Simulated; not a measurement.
The gradient vanishes at this geometry of PbH4.

```xyz
5

Pb     0.0000     0.0000     0.0000
H      0.0000     0.0000     1.7483
H      1.6483     0.0000    -0.5828
H     -0.8241     1.4275    -0.5828
H     -0.8241    -1.4275    -0.5828
```
Charge 0, spin multiplicity 1.

Q: A frequency calculation with frozen-core CCSD(T)/def2-TZVP with def2 ECPs, restricted as run follows. What does it show?

A: Minimum. Vibrational wavenumbers (cm⁻¹): 617, 617, 617, 699, 699, 1886, 1902, 1902, 1902. Frozen orbitals beyond the core potentials: 4. Spin–orbit coupling is left out, which matters for heavy atoms.
